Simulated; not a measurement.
The gradient vanishes at this geometry of GaH4.

```xyz
5

Ga     0.0001     0.0000    -0.3629
H     -0.0004     0.0000     1.5981
H      1.5821     0.0000    -0.4120
H     -0.7908     1.3700    -0.4115
H     -0.7908    -1.3700    -0.4115
```
Charge 0, spin multiplicity 2.

**Question.** A frequency calculation with PBE/def2-TZVP, unrestricted as run follows. What does it show?

**Answer.** Saddle of order 2, 405i, 404i cm⁻¹. Harmonic wavenumbers (cm⁻¹): 405i, 404i, 546, 683, 723, 724, 1878, 1887, 1888. The lowest imaginary mode moves mainly H2, H4, H5. Stepping along it and relaxing lowers the energy by 23.1 kcal/mol: it rearranges (lost Ga1–H5; formed H2–H5) to a loose complex of bent GaH2 and molecular hydrogen; the H2 unit (H2–H5 0.77 Å) sits roughly side-on to Ga1, and the point group is then Cs (minimum). At the final point <S²> = 0.75.
